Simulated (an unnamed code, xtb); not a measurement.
Final energies of InI3 (drawn as [I][In]([I])[I]), multiplicity 1 in kcal/mol relative to the start "every atom displaced at random, sigma 0.10 A", each level at its own relaxed geometry (xtb for GFN2-xTB, else the unnamed code in def2-TZVP with def2 ECPs; the unnamed code runs restricted). These are local relaxations, not a global search.

The structure taken as zero, at PBE0-D3(BJ)/def2-TZVP with def2 ECPs:

```xyz
4

In    -0.0009    -0.0003     0.0013
I      2.4614    -0.5462    -0.7712
I     -0.9699    -1.0967     2.1959
I     -1.4906     1.6432    -1.4260
```
Charge 0, spin multiplicity 1.

```json
[
 {"start": "every atom displaced at random, sigma 0.10 A", "ends at PBE0-D3(BJ) as": "same bonds (D3h)", "GFN2-xTB": "0.0", "PBE-D3(BJ)": "0.0", "PBE0-D3(BJ)": "0.0"},
 {"start": "positions of In1 and I3 exchanged", "ends at PBE0-D3(BJ) as": "I[I]1[In][I]1 (Cs)", "GFN2-xTB": "23.9", "PBE-D3(BJ)": "26.7", "PBE0-D3(BJ)": "(withheld)"}
]
```

Q: Estimate the withheld PBE0-D3(BJ) energies.

A: 
- positions of In1 and I3 exchanged, PBE0-D3(BJ): 35.9
